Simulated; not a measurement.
A set of 12 reactions (ligand exchange), with CCSD(T)/CBS values in kJ/mol:

```
                                                                                  reaction     ΔE
                               `[OH][SnH]([OH])[Br]` + CH₃OH → `C[O][SnH]([OH])[OH]` + HBr   81.6
                                                   `PBS` + `O[SiH2]O` → `O[SiH2]OP` + `BS`   36.1
                                                         `N=C(O)BN` + NH₃ → `NBN` + `N=CO`  -68.9
`B[NH][Al]([CH3])[CH3]` + `C[SiH2]N[SiH3]` → `BN([SiH3])[SiH2]C` + `[CH3][Al]([CH3])[NH2]`    2.7
                                            `[Br][GeH2][Br]` + H–F → `[F][GeH2][Br]` + HBr   25.2
                            `P[SiH2][SeH]` + `[PH2][GaH2]` → `P[PH][GaH2]` + `[SiH3][SeH]`   18.9
                    `B[NH][Al]([CH3])[CH3]` + `CC(C)S` → `CC(C)[S][Al]([CH3])[CH3]` + `BN`  -33.8
                              `[CH3][SnH2][SiH2]O` + H₂Se → `O[SiH2][SeH]` + `[CH3][SnH3]`  -51.6
                                            `CS[SiH](N)Cl` + CH₃OH → `CO[SiH](Cl)SC` + NH₃  -43.3
                                             `[F][SbH][SH]` + CH₃OH → `C[O][SbH][F]` + H₂S   21.7
                                               `CB(C)N` + `O[SiH3]` → `CB(C)O[SiH3]` + NH₃   -7.9
                           `[CH3][In]([NH2])[Br]` + `CNC` → `C[N](C)[In]([CH3])[Br]` + NH₃   -5.8
```

Calculated with an electronic-structure code (gas phase, PBE0-D4/def2-TZVP geometries, no zero-point term in ΔE). CCSD(T)/CBS is the MP2 limit (def2-TZVPP, def2-QZVPP) plus CCSD(T) − MP2 in def2-TZVPP, frozen cores. This one scheme is used for every species. DFT in def2-TZVPP. B3LYP here is the variant with VWN-RPA as its local correlation; programs differ in this. Elements past krypton have def2 core potentials. For Br, Ga, Ge, In, Sb, Se, Sn outer-core shells are correlated without core-valence functions, which leaves a few kJ/mol of doubt a bond. Scalar relativity is left out up to krypton. Each species was taken in one conformer, which may not be the lowest.

Problem. Give the mean, mean absolute and largest difference (level minus CCSD(T)/CBS, kJ/mol) for: PBE-D4, r2SCAN-D4, PBE0-D4, B3LYP-D4, ωB97M-V, B2PLYP, PBE0, B3LYP, HF/def2-TZVPP, CCSD/def2-TZVPP, HF/def2-QZVPP, MP2/def2-QZVPP, SCS-MP2/def2-QZVPP, MP2/CBS(def2). (Best estimate.)

Solution. The program gave:
```tsv
level	mean	mean absolute	largest
PBE-D4	2.7	4.7	13.0
r2SCAN-D4	0.3	3.6	-8.7
PBE0-D4	3.4	5.3	11.0
B3LYP-D4	-0.1	3.3	-7.1
ωB97M-V	0.0	3.7	8.0
B2PLYP	0.1	4.2	-10.1
PBE0	4.6	6.5	12.2
B3LYP	2.0	6.7	14.7
HF/def2-TZVPP	0.7	12.7	-24.6
CCSD/def2-TZVPP	-0.2	3.6	7.6
HF/def2-QZVPP	0.0	13.1	-27.2
MP2/def2-QZVPP	-0.8	2.0	-4.6
SCS-MP2/def2-QZVPP	-1.6	2.8	-7.6
MP2/CBS(def2)	-0.2	2.9	6.6
```

The largest T1 diagnostic in the set is 0.016, for `PBS` (customary mark 0.02).

CCSD(T)/CBS is a level of theory with its own doubt, and the functionals carry their triple-zeta basis error, so these figures describe this set and don't rank the functionals.

Wall times of runs on species here (2 to 20 atoms): PBE0-D4/def2-TZVPP single point (41 runs), 0.15 to 6 s each on 2 to 4 threads, plus one NVIDIA H100 GPU for 4 of the runs; r2SCAN-D4/def2-TZVPP single point (41 runs), 0.45 to 9 s each on 2 to 4 threads, plus one NVIDIA H100 GPU for 4 of the runs; B97M-V/def2-TZVPP single point (38 runs), 0.45 to 18 s each on 2 to 4 threads, plus one NVIDIA H100 GPU for 3 of the runs; CCSD(T)/def2-QZVPP single point (9 runs), 0.75 s to 9.2 min each on 2 threads; PBE0-D4/def2-TZVP relaxation (41 runs), 0.6 s to 5 min each on 2 to 4 threads, plus one NVIDIA H100 GPU for 5 of the runs; PBE0-D4/def2-TZVP vibrational analysis (36 runs), 1.2 s to 5.7 min each on 2 to 4 threads, plus one NVIDIA H100 GPU for 2 of the runs. They ran on various AMD EPYC, Arm Neoverse and Intel Xeon processors (where recorded). Some hosts and some GPUs were shared with other jobs. The program was a development build.
